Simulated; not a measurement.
Geometry optimisation of CH8OSiSn, SMILES `[SiH3]O[CH2][SnH3]`.

```yaml
crystal:
  periodic: [false, false, false]
  atoms:
    - {symbol: Si, position_ang: [-1.759080, 1.101632, 0.227191]}
    - {symbol: O, position_ang: [-1.151554, -0.468739, 0.167934]}
    - {symbol: C, position_ang: [0.111142, -0.838226, 0.688270]}
    - {symbol: Sn, position_ang: [1.745892, -0.625520, -0.791394]}
    - {symbol: H, position_ang: [-3.165450, 1.015969, -0.281478]}
    - {symbol: H, position_ang: [-1.734551, 1.620972, 1.643472]}
    - {symbol: H, position_ang: [-0.951673, 2.038841, -0.635038]}
    - {symbol: H, position_ang: [0.383435, -0.267744, 1.607485]}
    - {symbol: H, position_ang: [0.077338, -1.912456, 0.968512]}
    - {symbol: H, position_ang: [3.254127, -1.100220, -0.082436]}
    - {symbol: H, position_ang: [1.405242, -1.635209, -2.152226]}
    - {symbol: H, position_ang: [1.862030, 1.015400, -1.326391]}
basis:
  gaussian: {orbitals: def2-TZVP}
hamiltonian: {xc: pbe0, dispersion: d4}
relax: {f_tol: 0.005, max_steps: 150}
```

```sh
$ dft run in.yaml --threads 4 --pin off --events-out ev --progress --plain --max-ram 10444MiB
```

Output, abridged:

```
Functional definition: PBE0
mean field -16917.76523408 eV, -621.7164050792 hartree, gradient 2.9e-5 eV, S^2 0.000000; 0 other end points of the search recorded, 0 dependent functions left out
relax step   1: F+E_penalty+E_count = -16917.98646611 eV  Δ(F+E_penalty+E_count) = +0.000e0 eV  max|allowed force component| = 8.983e-1 eV/Å  Δτ_max = 0.0000 Å  (27 SCF iters, accepted)
mean field -16917.81402415 eV, -621.7181980815 hartree, gradient 1.8e-5 eV, S^2 0.000000; 0 other end points of the search recorded, 0 dependent functions left out
relax step   2: F+E_penalty+E_count = -16918.03832547 eV  Δ(F+E_penalty+E_count) = -5.186e-2 eV  max|allowed force component| = 6.288e-1 eV/Å  Δτ_max = 0.0797 Å  (31 SCF iters, accepted)
mean field -16917.82796478 eV, -621.7187103901 hartree, gradient 1.7e-5 eV, S^2 0.000000; 0 other end points of the search recorded, 0 dependent functions left out
relax step   3: F+E_penalty+E_count = -16918.05170635 eV  Δ(F+E_penalty+E_count) = -1.338e-2 eV  max|allowed force component| = 2.020e-1 eV/Å  Δτ_max = 0.0329 Å  (31 SCF iters, accepted)
mean field -16917.82910801 eV, -621.7187524028 hartree, gradient 1.6e-5 eV, S^2 0.000000; 0 other end points of the search recorded, 0 dependent functions left out
relax step   4: F+E_penalty+E_count = -16918.05265576 eV  Δ(F+E_penalty+E_count) = -9.494e-4 eV  max|allowed force component| = 1.216e-1 eV/Å  Δτ_max = 0.0324 Å  (31 SCF iters, accepted)
mean field -16917.83084626 eV, -621.7188162825 hartree, gradient 1.6e-5 eV, S^2 0.000000; 0 other end points of the search recorded, 0 dependent functions left out
relax step   5: F+E_penalty+E_count = -16918.05390729 eV  Δ(F+E_penalty+E_count) = -1.252e-3 eV  max|allowed force component| = 4.345e-2 eV/Å  Δτ_max = 0.0406 Å  (31 SCF iters, accepted)
mean field -16917.83123163 eV, -621.7188304445 hartree, gradient 1.6e-5 eV, S^2 0.000000; 0 other end points of the search recorded, 0 dependent functions left out
relax step   6: F+E_penalty+E_count = -16918.05420160 eV  Δ(F+E_penalty+E_count) = -2.943e-4 eV  max|allowed force component| = 8.662e-3 eV/Å  Δτ_max = 0.0197 Å  (31 SCF iters, accepted)
mean field -16917.83141161 eV, -621.7188370588 hartree, gradient 1.6e-5 eV, S^2 0.000000; 0 other end points of the search recorded, 0 dependent functions left out
relax step   7: F+E_penalty+E_count = -16918.05430970 eV  Δ(F+E_penalty+E_count) = -1.081e-4 eV  max|allowed force component| = 4.714e-3 eV/Å  Δτ_max = 0.0153 Å  (32 SCF iters, accepted)
mean field -16917.83191766 eV, -621.7188556557 hartree, gradient 1.6e-5 eV, S^2 0.000000; 0 other end points of the search recorded, 0 dependent functions left out
relax step   8: F+E_penalty+E_count = -16918.05449164 eV  Δ(F+E_penalty+E_count) = -1.819e-4 eV  max|allowed force component| = 1.928e-2 eV/Å  Δτ_max = 0.0583 Å  (30 SCF iters, accepted)
mean field -16917.83205509 eV, -621.7188607063 hartree, gradient 1.6e-5 eV, S^2 0.000000; 0 other end points of the search recorded, 0 dependent functions left out
relax step   9: F+E_penalty+E_count = -16918.05454639 eV  Δ(F+E_penalty+E_count) = -5.475e-5 eV  max|allowed force component| = 1.685e-2 eV/Å  Δτ_max = 0.0166 Å  (31 SCF iters, accepted)
mean field -16917.83226928 eV, -621.7188685775 hartree, gradient 1.6e-5 eV, S^2 0.000000; 0 other end points of the search recorded, 0 dependent functions left out
relax step  10: F+E_penalty+E_count = -16918.05460690 eV  Δ(F+E_penalty+E_count) = -6.051e-5 eV  max|allowed force component| = 2.647e-2 eV/Å  Δτ_max = 0.0383 Å  (31 SCF iters, accepted)
mean field -16917.83236084 eV, -621.7188719421 hartree, gradient 1.6e-5 eV, S^2 0.000000; 0 other end points of the search recorded, 0 dependent functions left out
relax step  11: F+E_penalty+E_count = -16918.05465929 eV  Δ(F+E_penalty+E_count) = -5.239e-5 eV  max|allowed force component| = 2.350e-2 eV/Å  Δτ_max = 0.0158 Å  (32 SCF iters, accepted)
mean field -16917.83246736 eV, -621.7188758566 hartree, gradient 1.6e-5 eV, S^2 0.000000; 0 other end points of the search recorded, 0 dependent functions left out
relax step  12: F+E_penalty+E_count = -16918.05470512 eV  Δ(F+E_penalty+E_count) = -4.583e-5 eV  max|allowed force component| = 1.727e-2 eV/Å  Δτ_max = 0.0174 Å  (32 SCF iters, accepted)
mean field -16917.83258624 eV, -621.7188802256 hartree, gradient 1.6e-5 eV, S^2 0.000000; 0 other end points of the search recorded, 0 dependent functions left out
relax step  13: F+E_penalty+E_count = -16918.05476993 eV  Δ(F+E_penalty+E_count) = -6.481e-5 eV  max|allowed force component| = 1.360e-2 eV/Å  Δτ_max = 0.0200 Å  (32 SCF iters, accepted)
mean field -16917.83275165 eV, -621.7188863043 hartree, gradient 1.6e-5 eV, S^2 0.000000; 0 other end points of the search recorded, 0 dependent functions left out
relax step  14: F+E_penalty+E_count = -16918.05482948 eV  Δ(F+E_penalty+E_count) = -5.955e-5 eV  max|allowed force component| = 2.334e-2 eV/Å  Δτ_max = 0.0391 Å  (31 SCF iters, accepted)
mean field -16917.83282029 eV, -621.7188888268 hartree, gradient 1.6e-5 eV, S^2 0.000000; 0 other end points of the search recorded, 0 dependent functions left out
relax step  15: F+E_penalty+E_count = -16918.05486456 eV  Δ(F+E_penalty+E_count) = -3.509e-5 eV  max|allowed force component| = 2.006e-2 eV/Å  Δτ_max = 0.0127 Å  (32 SCF iters, accepted)
mean field -16917.83291295 eV, -621.7188922317 hartree, gradient 1.6e-5 eV, S^2 0.000000; 0 other end points of the search recorded, 0 dependent functions left out
relax step  16: F+E_penalty+E_count = -16918.05492635 eV  Δ(F+E_penalty+E_count) = -6.179e-5 eV  max|allowed force component| = 9.941e-3 eV/Å  Δτ_max = 0.0196 Å  (31 SCF iters, accepted)
mean field -16917.83295297 eV, -621.7188937026 hartree, gradient 1.6e-5 eV, S^2 0.000000; 0 other end points of the search recorded, 0 dependent functions left out
relax step  17: F+E_penalty+E_count = -16918.05495812 eV  Δ(F+E_penalty+E_count) = -3.177e-5 eV  max|allowed force component| = 1.153e-2 eV/Å  Δτ_max = 0.0298 Å  (31 SCF iters, accepted)
mean field -16917.83297407 eV, -621.7188944780 hartree, gradient 1.6e-5 eV, S^2 0.000000; 0 other end points of the search recorded, 0 dependent functions left out
relax step  18: F+E_penalty+E_count = -16918.05498017 eV  Δ(F+E_penalty+E_count) = -2.206e-5 eV  max|allowed force component| = 9.429e-3 eV/Å  Δτ_max = 0.0127 Å  (32 SCF iters, accepted)
mean field -16917.83295914 eV, -621.7188939294 hartree, gradient 7.8e-6 eV, S^2 0.000000; 0 other end points of the search recorded, 0 dependent functions left out
relax step  19: F+E_penalty+E_count = -16918.05498763 eV  Δ(F+E_penalty+E_count) = -7.456e-6 eV  max|allowed force component| = 5.890e-3 eV/Å  Δτ_max = 0.0042 Å  (23 SCF iters, accepted)
mean field -16917.83294969 eV, -621.7188935821 hartree, gradient 1.3e-5 eV, S^2 0.000000; 0 other end points of the search recorded, 0 dependent functions left out
relax step  20: F+E_penalty+E_count = -16918.05499188 eV  Δ(F+E_penalty+E_count) = -4.253e-6 eV  max|allowed force component| = 5.132e-3 eV/Å  Δτ_max = 0.0017 Å  (22 SCF iters, accepted)
mean field -16917.83294578 eV, -621.7188934382 hartree, gradient 1.8e-5 eV, S^2 0.000000; 0 other end points of the search recorded, 0 dependent functions left out
relax step  21: F+E_penalty+E_count = -16918.05499300 eV  Δ(F+E_penalty+E_count) = -1.118e-6 eV  max|allowed force component| = 4.809e-3 eV/Å  Δτ_max = 0.0025 Å  (22 SCF iters, accepted)
mean field -16917.83294578 eV, -621.7188934382 hartree, gradient 1.8e-5 eV, S^2 0.000000; 1 other end points of the search recorded, 0 dependent functions left out
Total energy: -16918.05503742 eV, -621.7270551555 hartree
Atom 0 at    -1.760919     1.088680     0.274104 Å, force     0.001139    -0.001813     0.000801 eV/Å
Atom 1 at    -1.096322    -0.401573     0.067269 Å, force    -0.004809     0.001692    -0.002458 eV/Å
Atom 2 at     0.143216    -0.767344     0.641492 Å, force     0.004051     0.000313     0.002334 eV/Å
Atom 3 at     1.743534    -0.675876    -0.824564 Å, force     0.000332    -0.000217     0.000378 eV/Å
Atom 4 at    -3.074611     1.056493    -0.406888 Å, force    -0.000639     0.000026    -0.000358 eV/Å
Atom 5 at    -1.922562     1.386969     1.724569 Å, force    -0.000011     0.000500     0.000380 eV/Å
Atom 6 at    -0.897857     2.148555    -0.317702 Å, force     0.000228     0.000488    -0.000205 eV/Å
Atom 7 at     0.399526    -0.139969     1.504220 Å, force    -0.000265    -0.000117    -0.000885 eV/Å
Atom 8 at     0.064631    -1.795287     1.003138 Å, force    -0.000279    -0.001141     0.000403 eV/Å
Atom 9 at     3.237428    -1.047693    -0.078736 Å, force     0.000174     0.000118    -0.000119 eV/Å
Atom 10 at     1.428247    -1.803895    -2.065120 Å, force     0.000003     0.000030    -0.000117 eV/Å
Atom 11 at     1.812588     0.895639    -1.487881 Å, force     0.000076     0.000123    -0.000156 eV/Å
Dipole moment:     0.069194     0.022938     0.181341 e Å
```

Run time 53 s (4 threads of an Intel Xeon Platinum 8488C on a shared host); peak host memory 0.56 GiB.
